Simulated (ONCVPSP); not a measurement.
# Th (Z = 90): ONCV pseudisation with LDA (Perdew-Wang 92), fully relativistic reference atom.

The input file (ONCVPSP 4.0.1):

```
# ATOM AND REFERENCE CONFIGURATION
# atsym  z   nc   nv     iexc    psfile
  Th 90.00   13    4  -001012      upf
#
#   n    l    f
    1    0    2.00
    2    0    2.00
    2    1    6.00
    3    0    2.00
    3    1    6.00
    3    2   10.00
    4    0    2.00
    4    1    6.00
    4    2   10.00
    4    3   14.00
    5    0    2.00
    5    1    6.00
    5    2   10.00
    6    0    2.00
    6    1    6.00
    6    2    2.00
    7    0    1.00
#
# PSEUDOPOTENTIAL AND OPTIMIZATION
# lmax
    3
#
#   l,   rc,      ep,       ncon, nbas, qcut
    0    2.50    0.00    4    8    5.70
    1    2.20    0.00    4    9    3.50
    2    2.90    0.00    4    9    2.90
    3    2.15    0.20    5    9    5.30
#
# LOCAL POTENTIAL
# lloc, lpopt,  rc(5),   dvloc0
    4    5    1.90    3.00
#
# VANDERBILT-KLEINMAN-BYLANDER PROJECTORs
# l, nproj, debl
    0    2    3.80
    1    1    4.00
    2    2    1.60
    3    2    3.20
#
# MODEL CORE CHARGE
# icmod, fcfact, rcfact
    0    0.00    0.00
#
# LOG DERIVATIVE ANALYSIS
# epsh1, epsh2, depsh
   -3.00    5.00    0.02
#
# OUTPUT GRID
# rlmax, drl
    6.00    0.01
#
# TEST CONFIGURATIONS
# ncnf
    4
# nvcnf
#   n    l    f
    4
    6    0    2.00
    6    1    6.00
    6    2    2.00
    7    0    2.00
#
    4
    6    0    2.00
    6    1    6.00
    6    2    2.00
    7    0    0.00
#
    4
    6    0    2.00
    6    1    6.00
    6    2    1.00
    7    0    0.00
#
    5
    6    0    2.00
    6    1    6.00
    6    2    2.00
    7    0    0.00
    5    3    1.00
#
```

Command:

```bash
oncvpspr.x < Th.dat > Th.out
```

Output (shortened: citation, most of the input echo, consistency checks and plot data are left out):

```
ONCVPSP  (Optimized Norm-Conservinng Vanderbilt PSeudopotential)
relativistic version 4.0.1

#   n    l    f        energy (Ha)
    1    0    2.00    -4.0329123D+03
    2    0    2.00    -7.4723218D+02
    2    1    6.00    -5.9397126D+02    -7.2007017D+02
    3    0    2.00    -1.8738531D+02
    3    1    6.00    -1.4617443D+02    -1.7505239D+02
    3    2   10.00    -1.2054512D+02    -1.2647200D+02
    4    0    2.00    -4.7235500D+01
    4    1    6.00    -3.4272953D+01    -4.1725496D+01
    4    2   10.00    -2.4068045D+01    -2.5445928D+01
    4    3   14.00    -1.2126375D+01    -1.2477703D+01
    5    0    2.00    -1.0587542D+01
    5    1    6.00    -6.7674509D+00    -8.4864037D+00
    5    2   10.00    -3.4464956D+00    -3.6989177D+00
    6    0    2.00    -1.9095002D+00
    6    1    6.00    -1.0089224D+00    -1.3017567D+00
    6    2    2.00    -3.1531956D-01    -3.3719932D-01
    7    0    1.00    -3.5649464D-01

Reference configufation results
  iterations    24
  all-electron total energy (Ha)   -2.65227811D+04

Begin loop to  construct optimized pseudo wave functions
and semi-local pseudopoentials for all angular momenta

Calculating optimized projector #   1

 for l=   0

    Fraction of norm inside rc  0.963160
    Optimizing pswf for qcut=   5.70 a_B^-1,  ecut=  16.22 Ha
    Residual kinetic energy error=  8.09D-08 Ha

    Energy error per electron        Cutoff
         Ha          eV             Ha
         0.01000     0.27211        7.55
         0.00100     0.02721       10.09
         0.00010     0.00272       11.98
         0.00001     0.00027       13.43

Calculating optimized projector #   2

 for l=   0

    Fraction of norm inside rc  0.116706
    Optimizing pswf for qcut=   5.70 a_B^-1,  ecut=  16.22 Ha
    Residual kinetic energy error=  2.27D-07 Ha

    Energy error per electron        Cutoff
         Ha          eV             Ha
         0.01000     0.27211        6.74
         0.00100     0.02721        9.79
         0.00010     0.00272       12.06
         0.00001     0.00027       13.73

Calculating optimized projector #   1

 for l=   1

    Fraction of norm inside rc  0.695468
    Optimizing pswf for qcut=   3.50 a_B^-1,  ecut=   6.11 Ha
    Residual kinetic energy error=  3.66D-03 Ha

    Energy error per electron        Cutoff
         Ha          eV             Ha
         0.01000     0.27211        3.06
         0.00100     0.02721       21.99
         0.00010     0.00272       54.38
         0.00001     0.00027       67.12

Calculating optimized projector #   1

 for l=   1

    Fraction of norm inside rc  0.820509
    Optimizing pswf for qcut=   3.50 a_B^-1,  ecut=   6.11 Ha
    Residual kinetic energy error=  1.20D-03 Ha

    Energy error per electron        Cutoff
         Ha          eV             Ha
         0.01000     0.27211        3.81
         0.00100     0.02721        7.82
         0.00010     0.00272       51.71
         0.00001     0.00027       60.37

   Wellstate for l =  2  n =  8 kap= -3
     eigenvalue =   1.2847
     asymptotic potential =   1.7847
     half-point radius =  5.0605

Calculating optimized projector #   1

 for l=   2

    Fraction of norm inside rc  0.532352
    Optimizing pswf for qcut=   2.90 a_B^-1,  ecut=   4.21 Ha
    Residual kinetic energy error=  7.92D-04 Ha

    Energy error per electron        Cutoff
         Ha          eV             Ha
         0.01000     0.27211        3.01
         0.00100     0.02721        4.08
         0.00010     0.00272        7.71
         0.00001     0.00027       30.04

Calculating optimized projector #   2

 for l=   2

    Fraction of norm inside rc  0.168431
    Optimizing pswf for qcut=   2.90 a_B^-1,  ecut=   4.21 Ha
    Residual kinetic energy error=  6.50D-03 Ha

    Energy error per electron        Cutoff
         Ha          eV             Ha
         0.01000     0.27211        3.99
         0.00100     0.02721        5.20
         0.00010     0.00272        9.88
         0.00001     0.00027       29.08

   Wellstate for l =  2  n =  8 kap=  2
     eigenvalue =   1.2628

Calculating optimized projector #   1

 for l=   2

    Fraction of norm inside rc  0.577439
    Optimizing pswf for qcut=   2.90 a_B^-1,  ecut=   4.21 Ha
    Residual kinetic energy error=  1.52D-03 Ha

    Energy error per electron        Cutoff
         Ha          eV             Ha
         0.01000     0.27211        3.26
         0.00100     0.02721        4.43
         0.00010     0.00272       14.16
         0.00001     0.00027       34.31

Calculating optimized projector #   2

 for l=   2

    Fraction of norm inside rc  0.175378
    Optimizing pswf for qcut=   2.90 a_B^-1,  ecut=   4.21 Ha
    Residual kinetic energy error=  1.10D-02 Ha

    Energy error per electron        Cutoff
         Ha          eV             Ha
         0.01000     0.27211        4.20
         0.00100     0.02721        5.57
         0.00010     0.00272       11.75
         0.00001     0.00027       24.36

WARNING wellstate: localized bound state found for n= 5 l= 3
WARNING this state with energy -0.35263996
WARNING will be used for the first projector

   Wellstate for l =  3  n =  8 kap= -4
     eigenvalue =   2.8474
     asymptotic potential =   3.3474
     half-point radius =  4.2511

Calculating optimized projector #   1

 for l=   3

    Fraction of norm inside rc  0.806870
    Optimizing pswf for qcut=   5.29 a_B^-1,  ecut=  14.01 Ha
    Residual kinetic energy error=  6.70D-02 Ha

    Energy error per electron        Cutoff
         Ha          eV             Ha
         0.01000     0.27211       42.47
         0.00100     0.02721       69.48
         0.00010     0.00272       76.84
         0.00001     0.00027       92.05

Calculating optimized projector #   2

 for l=   3

    Fraction of norm inside rc  0.147293
    Optimizing pswf for qcut=   5.29 a_B^-1,  ecut=  14.01 Ha
    Residual kinetic energy error=  1.98D-01 Ha

    Energy error per electron        Cutoff
         Ha          eV             Ha
         0.01000     0.27211       35.51
         0.00100     0.02721       82.40
         0.00010     0.00272       92.32
         0.00001     0.00027      100.53

   Wellstate for l =  3  n =  5 kap=  3
     eigenvalue =   0.2000

   Wellstate for l =  3  n =  8 kap=  3
     eigenvalue =   2.8230

Calculating optimized projector #   1

 for l=   3

    Fraction of norm inside rc  0.823429
    Optimizing pswf for qcut=   5.29 a_B^-1,  ecut=  14.01 Ha
    Residual kinetic energy error=  7.33D-02 Ha

    Energy error per electron        Cutoff
         Ha          eV             Ha
         0.01000     0.27211       44.52
         0.00100     0.02721       69.89
         0.00010     0.00272       77.14
         0.00001     0.00027       92.60

Calculating optimized projector #   2

 for l=   3

    Fraction of norm inside rc  0.149146
    Optimizing pswf for qcut=   5.29 a_B^-1,  ecut=  14.01 Ha
    Residual kinetic energy error=  2.10D-01 Ha

    Energy error per electron        Cutoff
         Ha          eV             Ha
         0.01000     0.27211       38.07
         0.00100     0.02721       82.95
         0.00010     0.00272       92.59
         0.00001     0.00027      101.01

Construct Vanderbilt / Kleinmman-Bylander projectors

B matrix Hermiticity error, ll=  0  kap= -1
   1   2    1.6244D-04

  Orthonormal projector coefficients  4.7585E+00 -2.9014E-01

B matrix Hermiticity error, ll=  2  kap= -3
   1   2   -9.9015D-05

  Orthonormal projector coefficients  1.5435E+00  3.7547E-01

B matrix Hermiticity error, ll=  2  kap=  2
   1   2   -1.0387D-04

  Orthonormal projector coefficients  1.5576E+00  4.7401E-01

B matrix Hermiticity error, ll=  3  kap= -4
   1   2    3.0109D-04

  Orthonormal projector coefficients -7.3066E+00 -4.0477E+00

B matrix Hermiticity error, ll=  3  kap=  3
   1   2    3.1203D-04

  Orthonormal projector coefficients -7.4377E+00 -4.1504E+00

 Orthonormal scalar projector coefficients, l =  1
  1.3871E+00  5.9796E-02

 Orthonormal spin-orbit projector coefficients, l =  1
  4.1988E-01 -3.9507E-01

 Orthonormal scalar projector coefficients, l =  2
  1.5403E+00  4.1397E-01  8.9240E-03  8.3365E-04

 Orthonormal spin-orbit projector coefficients, l =  2
 -1.2492E-01  6.1312E-02  2.8272E-02 -9.7367E-03

 Orthonormal scalar projector coefficients, l =  3
 -7.3627E+00 -4.0918E+00 -3.1459E-05 -1.8136E-05

 Orthonormal spin-orbit projector coefficients, l =  3
  4.4452E-02  2.5157E-02 -1.9509E-03 -8.7538E-04

Pseudoatom total energy  -35.863686

Diagnostic tests using Vanderbilt-Kleinman-Bylander pseudopotentials
  relativistic with J = L +/- 1/2 projectors

   l  kap   rcore       rmatch      e in        delta e    norm test   slope test

   0  -1   2.5149625   2.5913223  -1.9095002  -0.0000020   1.0002093   1.0002011
   0  -1   2.5149625   2.5913223  -0.3564946   0.0000008   1.0000129   1.0000155

   1  -2   2.2048342   2.2717778  -1.0089224  -0.0000049   0.9999969   1.0000122
   1   1   2.2048342   2.2717778  -1.3017567  -0.0000005   0.9999984   1.0000011

   2  -3   2.9032408   2.9913895  -0.3153196  -0.0000008   1.0000303   1.0000440
   2   2   2.9032408   2.9913895  -0.3371993   0.0000012   1.0000340   1.0000275
   2  -3   2.9032408   2.9913895   1.2846804   0.0000172   1.0001685   1.0001685
   2   2   2.9032408   2.9913895   1.2654186   0.0000188   1.0001634   1.0001634

   3  -4   2.1527025   2.2180633  -0.3526400  -0.0000019   1.0001149   1.0001319
   3   3   2.1527025   2.2180633  -0.3770461   0.0000029   1.0001324   1.0001104
   3  -4   2.1527025   2.2180633   2.8473600   0.0000407   1.0001547   1.0001547
   3   3   2.1527025   2.2180633   2.8398734   0.0000405   1.0001555   1.0001555

Diagnostic tests using Vanderbilt-Kleinman-Bylander pseudopotentials
  relativistic with scalar and spin-orbit non-local projectors

   l  kap   rcore       rmatch      e in        delta e    norm test   slope test

   0  -1   2.5149625   2.5913223  -1.9095002  -0.0000020   1.0002093   1.0002011
   0  -1   2.5149625   2.5913223  -0.3564946   0.0000008   1.0000129   1.0000155

   1  -2   2.2048342   2.2717778  -1.0089224  -0.0000049   0.9999969   1.0000122
   1   1   2.2048342   2.2717778  -1.3017567  -0.0000005   0.9999984   1.0000011

   2  -3   2.9032408   2.9913895  -0.3153196  -0.0000267   1.0000063   0.9997621
   2   2   2.9032408   2.9913895  -0.3371993  -0.0000244   1.0000123   0.9998123
   2  -3   2.9032408   2.9913895   1.2846804  -0.0000305   1.0002140   1.0002140
   2   2   2.9032408   2.9913895   1.2654186  -0.0000391   1.0002088   1.0002088

   3  -4   2.1527025   2.2180633  -0.3526400   0.0000038   1.0001142   1.0001429
   3   3   2.1527025   2.2180633  -0.3770461   0.0000086   1.0001316   1.0001205
   3  -4   2.1527025   2.2180633   2.8473600   0.0000434   1.0001538   1.0001538
   3   3   2.1527025   2.2180633   2.8398734   0.0000434   1.0001547   1.0001547

Ghost test for J = L + 1/2

 Testing for bound ghosts
   n   l    E NL Schr. Eq   E Basis Diag.   E Cutoff

   1   0       -1.909502       -1.909501     41.91
   2   0       -0.356494       -0.350412     41.91

   2   1       -1.008927       -1.008874     62.44

   3   2       -0.315320       -0.314855     52.55

   4   3       -0.352642       -0.352213    106.61

 Testing for highly-localized positive-energy ghosts
       l    <radius>/rc     E Basis Diag.   E Cutoff

       0        0.898039        4.815721     41.91  WARNING - GHOST(+)

Ghost test for J = L - 1/2

 Testing for bound ghosts
   n   l    E NL Schr. Eq   E Basis Diag.   E Cutoff

   1   0       -1.909502       -1.909501     41.91
   2   0       -0.356494       -0.350412     41.91

   2   1       -1.301757       -1.301742     62.44

   3   2       -0.337198       -0.336883     52.55

   4   3       -0.377043       -0.376713    106.61

 Testing for highly-localized positive-energy ghosts
       l    <radius>/rc     E Basis Diag.   E Cutoff

       0        0.898039        4.815721     41.91  WARNING - GHOST(+)

Test configuration 0

   n   l kap    f        eae           eps        diff
   1   0  -1  2.0000-4032.91232723
   2   0  -1  2.0000 -747.23218489
   2   1  -2  4.0000 -593.97125943
   2   1   1  2.0000 -720.07016899
   3   0  -1  2.0000 -187.38531336
   3   1  -2  4.0000 -146.17442955
   3   1   1  2.0000 -175.05238622
   3   2  -3  6.0000 -120.54511686
   3   2   2  4.0000 -126.47200327
   4   0  -1  2.0000  -47.23550004
   4   1  -2  4.0000  -34.27295292
   4   1   1  2.0000  -41.72549635
   4   2  -3  6.0000  -24.06804480
   4   2   2  4.0000  -25.44592776
   4   3  -4  8.0000  -12.12637540
   4   3   3  6.0000  -12.47770330
   5   0  -1  2.0000  -10.58754242
   5   1  -2  4.0000   -6.76745087
   5   1   1  2.0000   -8.48640365
   5   2  -3  6.0000   -3.44649557
   5   2   2  4.0000   -3.69891768
   6   0  -1  2.0000   -1.90950016   -1.90950213   -1.97E-06
   6   1  -2  4.0000   -1.00892242   -1.00892734   -4.93E-06
   6   1   1  2.0000   -1.30175670   -1.30175716   -4.59E-07
   6   2  -3  1.2000   -0.31531956   -0.31532040   -8.35E-07
   6   2   2  0.8000   -0.33719932   -0.33719814    1.18E-06
   7   0  -1  1.0000   -0.35649464   -0.35649387    7.74E-07

    Total energies and differences
      AE_ref= -2.65227811E+04  AE_tst= -2.65227811E+04  dif=  0.00E+00
      PS_ref= -3.58636857E+01  PS_tst= -3.58636857E+01  dif= -2.13E-14
      PSP excitation error=  2.13E-14

Test configuration 1

   n   l kap    f        eae           eps        diff
   1   0  -1  2.0000-4032.68699671
   2   0  -1  2.0000 -747.00788101
   2   1  -2  4.0000 -593.74698051
   2   1   1  2.0000 -719.84577840
   3   0  -1  2.0000 -187.16098827
   3   1  -2  4.0000 -145.95010717
   3   1   1  2.0000 -174.82806206
   3   2  -3  6.0000 -120.32085279
   3   2   2  4.0000 -126.24774460
   4   0  -1  2.0000  -47.01117796
   4   1  -2  4.0000  -34.04864870
   4   1   1  2.0000  -41.50117662
   4   2  -3  6.0000  -23.84376344
   4   2   2  4.0000  -25.22164106
   4   3  -4  8.0000  -11.90209234
   4   3   3  6.0000  -12.25341774
   5   0  -1  2.0000  -10.36352555
   5   1  -2  4.0000   -6.54357649
   5   1   1  2.0000   -8.26242515
   5   2  -3  6.0000   -3.22287290
   5   2   2  4.0000   -3.47524383
   6   0  -1  2.0000   -1.68688911   -1.68639768    4.91E-04
   6   1  -2  4.0000   -0.78776506   -0.78761505    1.50E-04
   6   1   1  2.0000   -1.07961186   -1.07927465    3.37E-04
   6   2  -3  1.2000   -0.11030077   -0.11035937   -5.86E-05
   6   2   2  0.8000   -0.12957540   -0.12962681   -5.14E-05
   7   0  -1  2.0000   -0.16786149   -0.16783470    2.68E-05

    Total energies and differences
      AE_ref= -2.65227811E+04  AE_tst= -2.65230415E+04  dif= -2.60E-01
      PS_ref= -3.58636857E+01  PS_tst= -3.61240696E+01  dif= -2.60E-01
      PSP excitation error= -1.61E-05

Test configuration 2

   n   l kap    f        eae           eps        diff
   1   0  -1  2.0000-4033.17173586
   2   0  -1  2.0000 -747.49021623
   2   1  -2  4.0000 -594.22925180
   2   1   1  2.0000 -720.32831147
   3   0  -1  2.0000 -187.64328634
   3   1  -2  4.0000 -146.43239166
   3   1   1  2.0000 -175.31036373
   3   2  -3  6.0000 -120.80301864
   3   2   2  4.0000 -126.72990237
   4   0  -1  2.0000  -47.49336232
   4   1  -2  4.0000  -34.53076924
   4   1   1  2.0000  -41.98335587
   4   2  -3  6.0000  -24.32582501
   4   2   2  4.0000  -25.70372229
   4   3  -4  8.0000  -12.38415372
   4   3   3  6.0000  -12.73548861
   5   0  -1  2.0000  -10.84470274
   5   1  -2  4.0000   -7.02430178
   5   1   1  2.0000   -8.74347986
   5   2  -3  6.0000   -3.70285150
   5   2   2  4.0000   -3.95537677
   6   0  -1  2.0000   -2.16344213   -2.16400321   -5.61E-04
   6   1  -2  4.0000   -1.25931939   -1.25948914   -1.70E-04
   6   1   1  2.0000   -1.55442071   -1.55480380   -3.83E-04
   6   2  -3  1.2000   -0.54406528   -0.54395740    1.08E-04
   6   2   2  0.8000   -0.56890228   -0.56879651    1.06E-04
   7   0  -1  0.0000   -0.56114289   -0.56114289    0.00E+00

    Total energies and differences
      AE_ref= -2.65227811E+04  AE_tst= -2.65223231E+04  dif=  4.58E-01
      PS_ref= -3.58636857E+01  PS_tst= -3.54056878E+01  dif=  4.58E-01
      PSP excitation error= -2.38E-05

Test configuration 3

   n   l kap    f        eae           eps        diff
   1   0  -1  2.0000-4033.52705677
   2   0  -1  2.0000 -747.84738532
   2   1  -2  4.0000 -594.58640856
   2   1   1  2.0000 -720.68526399
   3   0  -1  2.0000 -187.99963974
   3   1  -2  4.0000 -146.78868299
   3   1   1  2.0000 -175.66676780
   3   2  -3  6.0000 -121.15957807
   3   2   2  4.0000 -127.08651221
   4   0  -1  2.0000  -47.84875618
   4   1  -2  4.0000  -34.88599352
   4   1   1  2.0000  -42.33875650
   4   2  -3  6.0000  -24.68104014
   4   2   2  4.0000  -26.05899328
   4   3  -4  8.0000  -12.73932703
   4   3   3  6.0000  -13.09069078
   5   0  -1  2.0000  -11.19793873
   5   1  -2  4.0000   -7.37667447
   5   1   1  2.0000   -9.09647700
   5   2  -3  6.0000   -4.05413698
   5   2   2  4.0000   -4.30690758
   6   0  -1  2.0000   -2.50639917   -2.50478579    1.61E-03
   6   1  -2  4.0000   -1.58902311   -1.58810689    9.16E-04
   6   1   1  2.0000   -1.89201014   -1.89075885    1.25E-03
   6   2  -3  0.6000   -0.83409031   -0.83359770    4.93E-04
   6   2   2  0.4000   -0.86350538   -0.86290919    5.96E-04
   7   0  -1  0.0000   -0.81046923   -0.81046923    0.00E+00

    Total energies and differences
      AE_ref= -2.65227811E+04  AE_tst= -2.65216255E+04  dif=  1.16E+00
      PS_ref= -3.58636857E+01  PS_tst= -3.47083626E+01  dif=  1.16E+00
      PSP excitation error=  2.55E-04

Test configuration 4

   n   l kap    f        eae           eps        diff
   1   0  -1  2.0000-4032.72305614
   2   0  -1  2.0000 -747.03180774
   2   1  -2  4.0000 -593.77109838
   2   1   1  2.0000 -719.87225407
   3   0  -1  2.0000 -187.17284147
   3   1  -2  4.0000 -145.96183594
   3   1   1  2.0000 -174.84065015
   3   2  -3  6.0000 -120.33318442
   3   2   2  4.0000 -126.26048644
   4   0  -1  2.0000  -47.02509439
   4   1  -2  4.0000  -34.06309384
   4   1   1  2.0000  -41.51513431
   4   2  -3  6.0000  -23.85815212
   4   2   2  4.0000  -25.23593553
   4   3  -4  8.0000  -11.91524239
   4   3   3  6.0000  -12.26648998
   5   0  -1  2.0000  -10.38015672
   5   1  -2  4.0000   -6.56447088
   5   1   1  2.0000   -8.28018621
   5   2  -3  6.0000   -3.25211504
   5   2   2  4.0000   -3.50264370
   6   0  -1  2.0000   -1.76599947   -1.76823637   -2.24E-03
   6   1  -2  4.0000   -0.89829964   -0.89813903    1.61E-04
   6   1   1  2.0000   -1.17363357   -1.17425803   -6.24E-04
   6   2  -3  1.2000   -0.25625771   -0.25606317    1.95E-04
   6   2   2  0.8000   -0.27383655   -0.27369104    1.46E-04
   7   0  -1  0.0000   -0.31758102   -0.56114289   -2.44E-01
   5   3  -4  0.5714   -0.21398688   -0.22399400   -1.00E-02
   5   3   3  0.4286   -0.23487308   -0.24577307   -1.09E-02

    Total energies and differences
      AE_ref= -2.65227811E+04  AE_tst= -2.65227344E+04  dif=  4.66E-02
      PS_ref= -3.58636857E+01  PS_tst= -3.58235132E+01  dif=  4.02E-02
      PSP excitation error=  6.47E-03
```

The run took about 12 s on one core of a shared server CPU.
